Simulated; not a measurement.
Complexes of Mn with 5 d electrons: PBE-D4/def2-SVP single points on relaxed structures, gas phase. HOMO and LUMO are taken over both spins. Binding counts from free atoms in the multiplicity of their measured ground term, without zero-point energy. Names give formal oxidation states. A dash marks a value that wasn't run or was left out as unsound. The structures are stationary points that may keep the symmetry of their start. Remarks come from the PBE and PBE0 runs and from stability tests at other levels; not every state was tested.

```json
{"species": "trans-MnF2(NH3)4 (MnN4F2H12)", "atoms": "19", "state": "doublet", "geometry": "PBE-D4/def2-SVP", "HOMO (eV)": "-0.81", "LUMO (eV)": "-0.45", "gap (eV)": "0.36", "binding per atom (eV)": "–", "point group (within 0.1 Å)": "C2h", "remarks": "sextet lower at PBE0, spin-contaminated (⟨S²⟩ up to 1.02)"}
{"species": "[Mn(bpy)2]2+ (C20H16MnN4²⁺)", "atoms": "41", "state": "sextet", "geometry": "r2SCAN-D4/def2-SVP", "HOMO (eV)": "-11.86", "LUMO (eV)": "-9.48", "gap (eV)": "2.37", "binding per atom (eV)": "–", "point group (within 0.1 Å)": "D2d", "remarks": "–"}
{"species": "MnF2", "atoms": "3", "state": "sextet", "geometry": "PBE0-D4/def2-TZVP", "HOMO (eV)": "-6.16", "LUMO (eV)": "-3.61", "gap (eV)": "2.55", "binding per atom (eV)": "3.65", "point group (within 0.1 Å)": "D∞h", "remarks": "–"}
{"species": "Mn tetrabenzoporphyrin (C36H20MnN4)", "atoms": "61", "state": "quartet", "geometry": "PBE-D4/def2-SVP", "HOMO (eV)": "-3.67", "LUMO (eV)": "-3.42", "gap (eV)": "0.25", "binding per atom (eV)": "–", "point group (within 0.1 Å)": "D4h", "remarks": "sextet lower at PBE0, spin-contaminated (⟨S²⟩ up to 3.97)"}
{"species": "trans-MnF2(en)2 (C4H16F2MnN4)", "atoms": "27", "state": "sextet", "geometry": "r2SCAN-D4/def2-SVP", "HOMO (eV)": "-1.84", "LUMO (eV)": "-0.08", "gap (eV)": "1.76", "binding per atom (eV)": "3.97", "point group (within 0.1 Å)": "C2", "remarks": "–"}
{"species": "Mn(C5H4F)2 (C10H8F2Mn)", "atoms": "21", "state": "sextet", "geometry": "r2SCAN-D4/def2-SVP", "HOMO (eV)": "-3.99", "LUMO (eV)": "-2.97", "gap (eV)": "1.02", "binding per atom (eV)": "5.12", "point group (within 0.1 Å)": "C2", "remarks": "doublet lower at PBE"}
{"species": "Mn(bpy)Br2 (C10H8Br2MnN2)", "atoms": "23", "state": "sextet", "geometry": "PBE-D4/def2-SVP", "HOMO (eV)": "-4.44", "LUMO (eV)": "-3.62", "gap (eV)": "0.82", "binding per atom (eV)": "5.17", "point group (within 0.1 Å)": "C2", "remarks": "–"}
{"species": "Mn(nacnacMe)2 (C14H26MnN4)", "atoms": "45", "state": "sextet", "geometry": "PBE-D4/def2-SVP", "HOMO (eV)": "-2.96", "LUMO (eV)": "-1.85", "gap (eV)": "1.11", "binding per atom (eV)": "4.50", "point group (within 0.1 Å)": "–", "remarks": "–"}
{"species": "MnMe2 (C2H6Mn)", "atoms": "9", "state": "sextet", "geometry": "r2SCAN-D4/def2-TZVP", "HOMO (eV)": "-5.12", "LUMO (eV)": "-3.32", "gap (eV)": "1.80", "binding per atom (eV)": "3.54", "point group (within 0.1 Å)": "–", "remarks": "–"}
{"species": "Mn(dme)(tfac)2 (C14H18F6MnO6)", "atoms": "45", "state": "sextet", "geometry": "PBE-D4/def2-SVP", "HOMO (eV)": "-3.83", "LUMO (eV)": "-2.46", "gap (eV)": "1.36", "binding per atom (eV)": "4.76", "point group (within 0.1 Å)": "–", "remarks": "–"}
```

The gap (eV) runs from 0.25 (Mn tetrabenzoporphyrin) to 2.55 (MnF2).

Wall-clock times, where recorded: PBE0-D4/def2-TZVP relaxation (3 atoms), 4 s on 4 threads; PBE0-D4/def2-SVP single point (2 runs, 45 atoms), 7.5 to 9 s each on one NVIDIA H100 GPU, with 2 threads; PBE-D4/def2-SVP single point (10 runs, 3 to 61 atoms), 0.55 to 18 s each on 2 to 8 threads, plus one NVIDIA H100 GPU for 6 of the runs; PBE0-D4/def2-TZVP single point (8 runs, 3 to 61 atoms), 0.9 s to 1.8 min each on 2 to 8 threads, plus one NVIDIA H100 GPU for 4 of the runs; r2SCAN-D4/def2-TZVP relaxation (9 atoms), 30 s on 4 threads; PBE-D4/def2-SVP relaxation (5 runs, 19 to 61 atoms), 20 s to 2 min each on 2 to 4 threads, plus one NVIDIA H100 GPU for 4 of the runs; r2SCAN-D4/def2-SVP relaxation (3 runs, 21 to 41 atoms), 22 s to 3.6 min each on 2 to 8 threads, plus one NVIDIA H100 GPU for 2 of the runs. They ran on 2 to 8 threads of various AMD EPYC, Arm Neoverse and Intel Xeon processors, plus one NVIDIA H100 GPU for 18 of the runs. This isn't a like-for-like benchmark. The hosts and some GPUs were shared, and the program was a development build.
